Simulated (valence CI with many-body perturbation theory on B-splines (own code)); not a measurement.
Mc¹²⁺: one-electron terms

Calculated by configuration interaction combined with many-body perturbation theory (CI+MBPT): three valence electrons over a frozen Dirac-Fock core [Rn] 5f14, a basis of 7 s, 7 p, 8 d, 6 f, 4 g, 1 h functions for each j, with the one-electron correlation potential Σ1, the two-electron term Σ2, the three-electron term Σ3, Breit, model QED; selected CI, second order for the rest, scaled by the run's own slope (own B-spline code, finite nucleus).

No measured spectrum was set against this ion. As an estimate, terms of the open shell hold to 2 to 4 % of their energy, and close levels can change places. Excitations out of the core, of the other parity, are not computed and may begin above about 45.4 eV (a cautious bound); beyond it only levels of the ground parity were kept, without lifetimes. The start configuration was taken from a lighter ion of the sequence.

These are the spectroscopic orbitals of the CI (the correlating ones are not listed), shaped by the core and the other valence electrons. h is the expectation value of the core's Dirac-Fock operator, without the valence repulsion; Σ1 is computed up to l = 3 at one energy for each symmetry, that of its lowest orbital but kept below the first core excitation, so for empty shells it is not the orbital's own correlation shift; Breit and QED include the response of the core.

| Orbital | h (hartree) | Σ1 (cm⁻¹) | Breit (cm⁻¹) | QED (cm⁻¹) | ⟨r⟩ (bohr) |
| --- | --- | --- | --- | --- | --- |
| 7s1/2 | -7.5005 | -15888 | 1489 | 1303 | 1.607 |
| 8s1/2 | -4.6356 | -5153 | 667 | 566 | 2.622 |
| 9s1/2 | -3.1763 | -2532 | 367 | 315 | 3.837 |
| 7p1/2 | -6.8138 | -14991 | 2181 | 218 | 1.727 |
| 8p1/2 | -4.3008 | -5321 | 1054 | 106 | 2.770 |
| 9p1/2 | -2.9823 | -2664 | 575 | 60.7 | 4.035 |
| 7p3/2 | -6.0015 | -8916 | 626 | 211 | 1.981 |
| 8p3/2 | -3.8957 | -3728 | 331 | 112 | 3.070 |
| 9p3/2 | -2.7474 | -1991 | 250 | 65.9 | 4.392 |
| 6d3/2 | -8.6963 | -17912 | 1123 | -324 | 1.214 |
| 7d3/2 | -5.0492 | -5761 | 472 | -81.9 | 2.235 |
| 8d3/2 | -3.3863 | -2737 | 258 | -40.9 | 3.429 |
| 6d5/2 | -8.4246 | -14933 | 441 | -186 | 1.262 |
| 7d5/2 | -4.9287 | -5510 | 227 | -39.5 | 2.296 |
| 8d5/2 | -3.3209 | -2700 | 136 | -19.1 | 3.501 |
| 6f5/2 | -5.9602 | -17583 | -91.2 | -178 | 1.639 |
| 7f5/2 | -3.8455 | -6008 | -19.8 | -80.5 | 2.798 |
| 6f7/2 | -5.9146 | -15530 | -286 | -142 | 1.658 |
| 7f7/2 | -3.8191 | -5443 | -115 | -62.4 | 2.822 |
| 5g7/2 | -5.5578 |  | -1183 | -258 | 1.229 |
| 5g9/2 | -5.5508 |  | -1321 | -237 | 1.239 |

Among the shells of the start configuration 6d3, Σ1 is largest in size for 6d3/2, where it is 0.94 % of h.

Lowest root of each symmetry, sizes in configuration state functions:

```csv
J,Parity,Roots,Reference,Variational,Second order,Change by selected CI (cm⁻¹),Change by second order (cm⁻¹)
1/2,even,6,68,4624,11601,-1958,-1
3/2,even,11,120,7452,22456,-2041,-1
5/2,even,11,141,8779,30051,-1395,-1
7/2,even,7,125,8354,23180,-1813,-1
9/2,even,6,98,6906,21220,-1934,-2
11/2,even,2,58,4782,14776,-2070,-3
13/2,even,1,31,3785,10707,-2654,-4
1/2,odd,15,75,6544,11502,-3756,-1
3/2,odd,26,129,11355,21541,-2317,-1
5/2,odd,28,145,13571,27241,-1733,-1
7/2,odd,24,130,13256,29069,-1679,-1
9/2,odd,18,93,10956,26696,-2393,-2
11/2,odd,11,56,8015,21533,-2669,-1
13/2,odd,5,25,4896,15249,-2195,-1
15/2,odd,2,9,2286,9400,-3348,-2
```

Timing: the run behind this took 1.8 min of wall time on one thread of Intel Xeon at 2.3 GHz. The host was shared, so the time is rough.
